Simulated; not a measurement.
Geometry optimisation, DFT PBE-D3(BJ), scalar-relativistic, plane waves, PAW.

input.yaml

```yaml
accuracy: low
crystal:
  lattice:
    - [8.1, 0.0, 0.0]
    - [0.0, 5.727565, 0.0]
    - [0.0, 0.0, 18.727565]
  atoms:
    - { symbol: Al, position: [0.0, 0.0, 0.0533972] }
    - { symbol: Al, position: [0.5, 0.0, 0.0533972] }
    - { symbol: Al, position: [0.0, 0.5, 0.0533972] }
    - { symbol: Al, position: [0.5, 0.5, 0.0533972] }
    - { symbol: Al, position: [0.25, 0.25, 0.1298562] }
    - { symbol: Al, position: [0.75, 0.25, 0.1298562] }
    - { symbol: Al, position: [0.25, 0.75, 0.1298562] }
    - { symbol: Al, position: [0.75, 0.75, 0.1298562] }
    - { symbol: Al, position: [0.0, 0.0, 0.2063153] }
    - { symbol: Al, position: [0.5, 0.0, 0.2063153] }
    - { symbol: Al, position: [0.0, 0.5, 0.2063153] }
    - { symbol: Al, position: [0.5, 0.5, 0.2063153] }
    - { symbol: Al, position: [0.25, 0.25, 0.2827743] }
    - { symbol: Al, position: [0.75, 0.25, 0.2827743] }
    - { symbol: Al, position: [0.25, 0.75, 0.2827743] }
    - { symbol: Al, position: [0.75, 0.75, 0.2827743] }
    - { symbol: Al, position: [0.0, 0.0, 0.3592333] }
    - { symbol: Al, position: [0.5, 0.0, 0.3592333] }
    - { symbol: Al, position: [0.0, 0.5, 0.3592333] }
    - { symbol: Al, position: [0.5, 0.5, 0.3592333] }
    - { symbol: Cl, position: [0.2637679, 0.4769478, 0.5220948] }
    - { symbol: Cl, position: [0.4772049, 0.6525094, 0.5247647] }
basis:
  ecutwfc: 420.0
kpoints:
  mp_grid: { grid: [2, 3, 1] }
hamiltonian:
  xc: pbe
  dispersion: d3bj
  pseudopotentials: { kind: paw, paw: { folder: soft_1 } }
scf:
  occupations: { method: fermi_dirac, width: 0.15 }
  lower_state_search: "off"
relax:
  f_tol: 0.08
  max_steps: 25
  adjacent_minimum: "off"
  constraints: [{ sites: [0, 1, 2, 3, 4, 5, 6, 7] }]
```

Command:

```bash
$ dft run input.yaml --threads 1 --pin off --max-ram 3072MiB --backend cpu --events-out ev --progress --plain --runs-dir out
```

Where does it end, and by what steps?

The run converged. The force dipped under the threshold on the way, but the program's further checks kept it going. Limits of this set-up: coarse k mesh, thin slab, slab without dipole correction, low accuracy level. After 17 steps the energy has fallen by 4.674 eV; Cl21 moved furthest, 2.33 Å. Parted: Cl21–Cl22 (2.00 → 4.05 Å). Joined: Al19–Cl21 (3.73 → 2.14 Å), Al20–Cl22 (3.23 → 2.14 Å).

```csv
step,energy less start (eV),largest force component (eV/Å),accepted
0,0.0000,1.764,yes
1,-0.4095,0.854,yes
2,-0.5679,0.808,yes
3,-0.7679,1.057,yes
4,-1.0547,1.500,yes
5,-1.6138,1.943,yes
6,-2.5496,2.040,yes
7,-3.5250,1.579,yes
8,-4.1936,0.952,yes
9,-4.3738,0.580,yes
10,-4.4807,0.317,yes
11,-4.5466,0.231,yes
12,-4.5986,0.150,yes
13,-4.6368,0.102,yes
14,-4.6604,0.055,yes
15,-4.6686,0.199,yes
16,-4.6737,0.008,yes
17,-4.6737,0.008,yes
```

```xyz
22
Lattice="8.1000 0.0000 0.0000 0.0000 5.7276 0.0000 0.0000 0.0000 18.7276" Properties=species:S:1:pos:R:3
Al 0.000 0.000 1.000
Al 4.050 0.000 1.000
Al 0.000 2.864 1.000
Al 4.050 2.864 1.000
Al 2.025 1.432 2.432
Al 6.075 1.432 2.432
Al 2.025 4.296 2.432
Al 6.075 4.296 2.432
Al 0.001 -0.001 3.716
Al 4.051 0.001 3.716
Al 0.003 2.863 3.774
Al 4.053 2.864 3.774
Al 2.028 1.448 5.198
Al 6.081 1.448 5.198
Al 2.031 4.277 5.199
Al 6.079 4.277 5.198
Al 0.004 -0.003 6.379
Al 4.054 -0.001 6.379
Al 0.007 2.862 6.584
Al 4.057 2.857 6.584
Cl 0.056 2.852 8.727
Cl 4.111 2.896 8.727
```

Whether the end is a true minimum wasn't checked by a vibrational analysis.

Time of the run: 4.6 min on 1 thread of Arm Neoverse V1, with other jobs on the host, peak memory 0.78 GiB.
